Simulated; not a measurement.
Reactions of `Cl[Si](Cl)(Cl)[SeH]`.

Calculated with an electronic-structure code (gas phase, PBE0-D4/def2-TZVP geometries, no zero-point term in ΔE). CBS: MP2 limit from def2 TZ/QZ plus the TZ coupled-cluster correction, frozen cores. This one scheme is used for every species. Functionals use def2-TZVPP. B3LYP here is the variant with VWN-RPA as its local correlation; programs differ in this. def2 core potentials past Kr. For Ge, I, Se outer-core shells are correlated without core-valence functions, which leaves a few kJ/mol of doubt a bond. Scalar relativity is left out up to krypton. Each species was taken in one conformer, which may not be the lowest.

```csv
reaction,CCSD(T)/CBS(def2) (kJ/mol)
`Cl[Si](Cl)(Cl)[SeH]` + `C=C(C)CO` → `C=C([SeH])CO` + `C[Si](Cl)(Cl)Cl`,52
`Cl[Si](Cl)(Cl)[SeH]` + NH₃ → `N[Si](Cl)(Cl)Cl` + H₂Se,?
`Cl[Si](Cl)(Cl)[SeH]` + `O=[CH][GeH3]` → `O=[CH][GeH2][SeH]` + trichlorosilane,?
`Cl[Si](Cl)(Cl)[SeH]` + `FBF` → `FB(F)[Si](Cl)(Cl)Cl` + H₂Se,91
`Cl[Si](Cl)(Cl)[SeH]` + CH₃NH₂ → `CN[Si](Cl)(Cl)Cl` + H₂Se,?
`Cl[Si](Cl)(Cl)[SeH]` + `CC[SiH3]` → `C[Si](Cl)(Cl)Cl` + `[SiH3]C[SeH]`,37
`Cl[Si](Cl)(Cl)[SeH]` + trifluoromethane → `FC(F)(F)[SeH]` + trichlorosilane,126
`Cl[Si](Cl)(Cl)[SeH]` + `C=COCO` → `C=CO[Si](Cl)(Cl)Cl` + `OC[SeH]`,-45
`Cl[Si](Cl)(Cl)[SeH]` + `[AlH3]` → `[AlH2][SeH]` + trichlorosilane,-75
`Cl[Si](Cl)(Cl)[SeH]` + HI → `Cl[Si](Cl)(Cl)I` + H₂Se,-16
```

**Question.** Fill in the missing values. (Estimate.)

**Answer.** The program gave: `Cl[Si](Cl)(Cl)[SeH]` + NH₃ → `N[Si](Cl)(Cl)Cl` + H₂Se: -6.5 kJ/mol; `Cl[Si](Cl)(Cl)[SeH]` + `O=[CH][GeH3]` → `O=[CH][GeH2][SeH]` + trichlorosilane: -3.4 kJ/mol; `Cl[Si](Cl)(Cl)[SeH]` + CH₃NH₂ → `CN[Si](Cl)(Cl)Cl` + H₂Se: -15.1 kJ/mol.

Largest T1 diagnostic: 0.014, for `O=[CH][GeH3]`.

Wall-clock times of runs on species here (2 to 13 atoms): PBE0-D4/def2-TZVPP single point (25 runs), 0.35 to 9.5 s each on 2 to 8 threads, plus one NVIDIA H100 GPU for one of the runs; PBE0-D4/def2-TZVP vibrational analysis (21 runs), 3.6 s to 4.8 min each on 2 to 8 threads. They ran on various AMD EPYC, Arm Neoverse and Intel Xeon processors (where recorded). Some hosts and some GPUs were shared, so the times are rough. The program was a development build.
